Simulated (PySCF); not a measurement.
Isomers of C6H9NS, from PySCF, PBE0-D3(BJ)/def2-SVP geometry optimisation, gas phase. One conformer each, no zero-point energy, no frequencies.

Problem. Which is lowest in electronic energy at this level?
A. `[CH3:1][CH:2]([CH3:3])[c:4]1[cH:5][cH:6][s:7][n:8]1` with C1–C2–C4–C5 -63°: A = 3927, B = 1072, C = 1030 MHz, dipole 2.25 D
B. `[CH3:1][C@@H:2]([SH:3])[C@@H:4]1[CH2:5][C@H:6]1[C:7]#[N:8]` with C1–C2–S3–H 61°, C1–C2–C4–C5 154°: A = 3815, B = 849.7, C = 749.5 MHz, dipole 2.94 D
C. `[CH3:1][S:2][c:3]1[cH:4][cH:5][cH:6][n:7]1[CH3:8]` with C1–S2–C3–C4 1°: A = 3001, B = 1455, C = 992.5 MHz, dipole 0.91 D
D. `[CH3:1][CH2:2][CH2:3][c:4]1[n:5][cH:6][cH:7][s:8]1` with C1–C2–C3–C4 -179°, C2–C3–C4–N5 107° (2-propylthiazole): A = 4332, B = 982.2, C = 853.0 MHz, dipole 1.19 D
E. `[CH2:1]=[CH:2][CH2:3][C@@H:4]([C:5]#[N:6])[S:7][CH3:8]` with C1–C2–C3–C4 117°, C2–C3–C4–C5 60°, C3–C4–S7–C8 -68°: A = 2488, B = 1068, C = 857.7 MHz, dipole 3.07 D
F. `[CH3:1][C@@H:2]1[CH2:3][CH2:4][C@H:5]([C:6]#[N:7])[S:8]1` with C1–C2–C3–C4 -157°, C2–C3–C4–C5 50°, C3–C4–C5–C6 79°, C4–C5–S8–C2 19°: A = 2625, B = 1321, C = 1241 MHz, dipole 4.34 D

Solution. D. That is `CCCc1nccs1` (2-propylthiazole), 5.8 kcal/mol below the next.

```csv
SMILES,mapped SMILES,E (Eh),relative (kcal/mol),relative (kJ/mol),dipole (D)
CCCc1nccs1,[CH3:1][CH2:2][CH2:3][c:4]1[n:5][cH:6][cH:7][s:8]1,-686.20078,0.0,0.0,1.19
CC(C)c1ccsn1,[CH3:1][CH:2]([CH3:3])[c:4]1[cH:5][cH:6][s:7][n:8]1,-686.19148,5.8,24.4,2.25
C[C@@H]1CC[C@H](C#N)S1,[CH3:1][C@@H:2]1[CH2:3][CH2:4][C@H:5]([C:6]#[N:7])[S:8]1,-686.18814,7.9,33.2,4.34
CSc1cccn1C,[CH3:1][S:2][c:3]1[cH:4][cH:5][cH:6][n:7]1[CH3:8],-686.18693,8.7,36.4,0.91
C[C@@H](S)[C@@H]1C[C@H]1C#N,[CH3:1][C@@H:2]([SH:3])[C@@H:4]1[CH2:5][C@H:6]1[C:7]#[N:8],-686.15521,28.6,119.6,2.94
C=CC[C@@H](C#N)SC,[CH2:1]=[CH:2][CH2:3][C@@H:4]([C:5]#[N:6])[S:7][CH3:8],-686.14380,35.8,149.6,3.07
```

As drawn, the lowest has an aromatic ring, which the highest lacks; the highest has a C≡N group and a C=C bond outside aromatic rings, which the lowest lacks.

Time and hardware: 6 timed runs behind this (PBE0-D3(BJ)/def2-SVP geometry optimisation; inputs of 17 atoms) took 69 s to 4.6 min of wall time each (median 2.6 min), on one thread of Intel Xeon Platinum 8375C (where recorded). Some hosts were shared with other jobs.
